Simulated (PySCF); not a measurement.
# Identify the compound

An unknown has the formula C6H9N3O. Its calculated NMR data are:

¹H NMR (300 MHz, computed): δ 7.04 (m, 1H), 6.60 (m, 1H), 5.22 (m, 1H), 4.30 (s, 3H), 2.72 (s, 3H).

¹³C{¹H} NMR (computed): δ 155.4 (C), 131.4 (CH), 123.2 (C), 107.8 (CH2), 58.8 (CH3), 13.9 (CH3).

All values are calculated (PySCF): GIAO PBE0/pcSseg-1 shieldings, GFN2-xTB geometry. No solvent model, one computed conformer, non-relativistic, rapidly exchanging positions averaged.

Referencing at the same level of theory: ¹H and ¹³C vs TMS.

Question: Choose the structure that fits.
A. C=Cc1c(OC)nnn1C
B. C=Cn1nnc(C)c1OC
C. CC(=O)c1c(C)nnn1C

Answer: B. 

1. The formula gives 4 degrees of unsaturation (1 ring in the answer).
2. 6 carbon signals for 6 carbons: no two carbons are equivalent.
3. Carbon types of the structure: 2 × C, 1 × CH, 1 × CH2, 2 × CH3, which accounts for all hydrogens.
4. δC 155.4: aromatic carbon bearing oxygen; an ipso carbon deshielded by its heteroatom.
5. δC 131.4: alkene CH; the olefinic region.
6. δC 123.2: substituted aromatic carbon next to a ring nitrogen.
7. δC 107.8: terminal =CH2 carbon; the olefinic region.
8. δC 58.8: methyl carbon bonded to O; deshielded by the electronegative neighbour.

The others: CC(=O)c1c(C)nnn1C would give 3 signals for carbon-bound and other non-exchanging H, not 5; C=Cc1c(OC)nnn1C has carbons computed at 166.9, 126.4, 124.4, 122.1, 58.0, 35.9.

Shifts are as computed. Against solution values, carbons near 30 ppm lie about +3 ppm off and those near 130 ppm about +5 ppm. Of 1211 compounds with measured shifts, 218 miss one by over three times the rms of a fit or turn the order of signals round; such compounds aren't used in these exercises. No couplings were computed; multiplicities are counted from neighbouring protons, with m where these are inequivalent, close in shift, in a saturated or five-membered ring or joined by F or P, and br s for small geminal =CH2 splittings.

Time and hardware: 3 timed runs behind this (PBE0/pcSseg-1 NMR shielding; inputs of 19 atoms) took 52 to 70 s of wall time each, on one thread of Intel Xeon Platinum 8375C (where recorded). Some hosts were shared, so the times are rough.
